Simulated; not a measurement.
Cost and result up the ladder for `C[Si](C)(C)C#Cc1ccc(-c2ccc(-c3ccc(C#C[Si](C)(C)C)o3)o2)o1` (51 atoms). Charge 0, multiplicity 1. Geometry: PBE-D4/def2-SVP.

```xyz
51

C     0.251   -8.656    1.611
Si    1.205   -8.599   -0.020
C     2.962   -9.260    0.211
C     0.303   -9.588   -1.355
C     1.307   -6.834   -0.561
C     1.370   -5.651   -0.919
C     1.452   -4.312   -1.340
C     2.064   -3.703   -2.434
C     1.805   -2.311   -2.331
C     1.047   -2.144   -1.176
C     0.483   -0.990   -0.541
C    -0.275   -0.826    0.612
C    -0.539    0.566    0.724
C     0.074    1.169   -0.368
C     0.161    2.532   -0.801
C     0.773    3.139   -1.894
C     0.504    4.528   -1.774
C    -0.256    4.696   -0.619
C    -0.808    5.832    0.000
C    -1.288    6.841    0.533
Si   -2.010    8.341    1.337
C    -2.804    7.804    2.966
C    -3.306    9.084    0.178
C    -0.619    9.583    1.649
O    -0.462    3.465   -0.028
O     0.696    0.224   -1.140
O     0.830   -3.347   -0.573
H     0.166   -9.701    1.974
H     0.764   -8.060    2.392
H    -0.772   -8.249    1.486
H     3.507   -8.678    0.981
H     3.537   -9.199   -0.735
H     2.939  -10.323    0.532
H     0.226  -10.656   -1.063
H    -0.723   -9.198   -1.513
H     0.842   -9.534   -2.322
H     2.631   -4.224   -3.211
H     2.126   -1.514   -3.008
H    -0.592   -1.629    1.285
H    -1.107    1.085    1.502
H     1.343    2.627   -2.676
H     0.821    5.332   -2.445
H    -3.252    8.677    3.485
H    -2.053    7.348    3.643
H    -3.605    7.058    2.791
H    -3.758    9.991    0.630
H    -2.852    9.373   -0.792
H    -4.118    8.358   -0.027
H    -1.019   10.501    2.129
H    -0.129    9.878    0.700
H     0.155    9.154    2.316
```

The program on 2 threads of AMD EPYC 7R13 on a shared host and a share (18 GiB) of an NVIDIA H100 80GB HBM3. Times are rough, and most runs start from the orbitals of an earlier one. PBE0-D4/def2-TZVP serves as the yardstick here, not as an exact answer. Differences are given only for rows in sets of like size (and for xTB, whose basis is part of the method), since another set adds its own error. Binding counts from free atoms at the same level (C triplet, Si triplet, O triplet, H doublet; other spins of the atoms weren't run), without zero-point energy or a counterpoise term.

Single mean-field runs in def2-SVP, def2-TZVP are fitted with def2-universal-jkfit.

```
                            level  functions  wall time
                  PBE-D4/def2-SVP        506      3.5 s
                 PBE0-D4/def2-SVP        506      3.8 s
                PBE0-D4/def2-TZVP        993      4.5 s
   PBE-D4/def2-TZVP (with forces)        993        7 s
r2SCAN-D4/def2-TZVP (with forces)        993      8.5 s
```

(1) Estimate what each level gives for the binding energy per atom (eV).

Answers

(1) 
```tsv
level	binding energy per atom (eV)	difference from PBE0-D4/def2-TZVP (eV)
PBE-D4/def2-SVP	5.00	–
PBE0-D4/def2-SVP	4.89	–
PBE0-D4/def2-TZVP	4.83	0.00
PBE-D4/def2-TZVP (with forces)	4.94	0.11
r2SCAN-D4/def2-TZVP (with forces)	4.80	-0.03
```
